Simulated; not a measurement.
Fe3+, 23 electrons, occupied as [Ne] 3s2 3p5 3d6 (not the ground configuration). Calculated with a radial shooting solver on a logarithmic mesh with Libxc functionals: scalar-relativistic Kohn-Sham, SCAN, spin-polarised, spherical densities, finite nucleus; open shells are filled with parallel spins first; meta-GGA in the generalised Kohn-Sham scheme; Fermi nuclear charge, rms radius 3.7377 fm.

Radial electron density D(r) = 4 pi r^2 rho(r):

| r (bohr) | D(r) (e/bohr) | spin D(r) |
|---|---|---|
| 0.001936 | 0.5707 | -0.0000162 |
| 0.0022 | 0.7238 | -0.0000203 |
| 0.002521 | 0.9298 | -0.0000257 |
| 0.002865 | 1.174 | -0.0000317 |
| 0.003283 | 1.501 | -0.0000392 |
| 0.003731 | 1.885 | -0.0000473 |
| 0.00424 | 2.361 | -0.0000560 |
| 0.004858 | 2.986 | -0.0000652 |
| 0.005521 | 3.709 | -0.0000721 |
| 0.006275 | 4.585 | -0.0000748 |
| 0.00719 | 5.711 | -0.0000677 |
| 0.008171 | 6.978 | -0.0000433 |
| 0.009362 | 8.569 | 0.0000162 |
| 0.01064 | 10.31 | 0.000126 |
| 0.01209 | 12.30 | 0.000323 |
| 0.01385 | 14.66 | 0.000686 |
| 0.01575 | 17.09 | 0.00126 |
| 0.0179 | 19.67 | 0.00218 |
| 0.0205 | 22.47 | 0.00375 |
| 0.0233 | 25.03 | 0.00607 |
| 0.0267 | 27.50 | 0.00986 |
| 0.03035 | 29.41 | 0.0152 |
| 0.03449 | 30.73 | 0.0231 |
| 0.03951 | 31.35 | 0.0353 |
| 0.04491 | 31.11 | 0.0514 |
| 0.05145 | 30.04 | 0.0750 |
| 0.05848 | 28.46 | 0.105 |
| 0.06646 | 26.66 | 0.143 |
| 0.07614 | 25.02 | 0.193 |
| 0.08654 | 24.22 | 0.248 |
| 0.09836 | 24.51 | 0.309 |
| 0.1127 | 26.14 | 0.376 |
| 0.1281 | 28.67 | 0.437 |
| 0.1467 | 31.72 | 0.495 |
| 0.1668 | 34.01 | 0.544 |
| 0.1895 | 34.81 | 0.598 |
| 0.2172 | 33.40 | 0.687 |
| 0.2468 | 29.92 | 0.840 |
| 0.2805 | 25.03 | 1.11 |
| 0.3214 | 19.59 | 1.59 |
| 0.3653 | 15.55 | 2.25 |
| 0.4185 | 13.33 | 3.12 |
| 0.4756 | 13.27 | 4.02 |
| 0.5406 | 14.45 | 4.83 |
| 0.6193 | 15.86 | 5.45 |
| 0.7039 | 16.27 | 5.61 |
| 0.8064 | 15.20 | 5.30 |
| 0.9166 | 12.94 | 4.63 |
| 1.042 | 10.03 | 3.74 |
| 1.193 | 6.926 | 2.73 |
| 1.356 | 4.481 | 1.88 |
| 1.542 | 2.676 | 1.19 |
| 1.766 | 1.418 | 0.669 |
| 2.007 | 0.7186 | 0.349 |
| 2.3 | 0.3174 | 0.154 |
| 2.614 | 0.1323 | 0.0614 |
| 2.971 | 0.04865 | 0.0206 |
| 3.404 | 0.01422 | 0.00515 |
| 3.869 | 0.003712 | 0.00106 |
| 4.397 | 0.0007862 | 0.000151 |
| 5.037 | 0.0001163 | 0.00000867 |

D(r) has 3 maxima, at r = 0.0405, 0.188, 0.687 bohr, and minima at 0.0894, 0.446 bohr, inside which lie 2.12, 10.74 electrons.

Timing: the run behind this took 0.2 s of wall time on one thread of Arm Neoverse N1. The host was shared with other jobs, which can slow a run.
